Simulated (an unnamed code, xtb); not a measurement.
## Ranking isomers of C4H5F3Si

3 gas-phase structures of C4H5F3Si, from a drawn sample of its isomers (lower ones may exist). Each was relaxed with GFN2-xTB:

A. `C#C[C@@H]([SiH3])C(F)(F)F`, a singlet
B. `FC(F)(F)C#CC[SiH3]`, a singlet
C. `FC(F)(F)CC#C[SiH3]`, a singlet

Task: Estimate their order in r2SCAN-D4/def2-SVP energy at these geometries, lowest first.

Result: Calculated order at r2SCAN-D4/def2-SVP: C (0.0), B (10.9), A (11.5) kcal/mol. Less than 1 kcal/mol parts B and A, so the order within that pair means little.

Energies above the lowest of each column, in kcal/mol; the last columns are at B3LYP-D3(BJ)/def2-SVP geometries:

```csv
structure,GFN2-xTB,HF/STO-3G,r2SCAN-D4/def2-SVP,B3LYP-D3(BJ)/def2-SVP,CCSD(T)/def2-SVP + ΔMP2/def2-TZVPP
C,0.0,0.0,0.0,0.0,0.0
B,5.0,11.0,10.9,10.8,13.2
A,3.5,14.4,11.5,10.5,11.0
```

Every level run on C puts it lowest or level with the lowest. CCSD(T)/def2-SVP + ΔMP2/def2-TZVPP orders those it was run on as C (0.0), A (11.0), B (13.2) kcal/mol. ΔMP2 is the change of the MP2 energy from the smaller to the larger basis.

Programs: unnamed code, xtb 6.7.1.

Wall time of the runs with 13 atoms in the input: unnamed code (15 runs), 1.1 s to 2.2 min each. They ran on 2 threads of Intel Xeon at 2.5 GHz (Skylake/Cascade Lake). The hosts were shared with other jobs. The unnamed code was a development build.
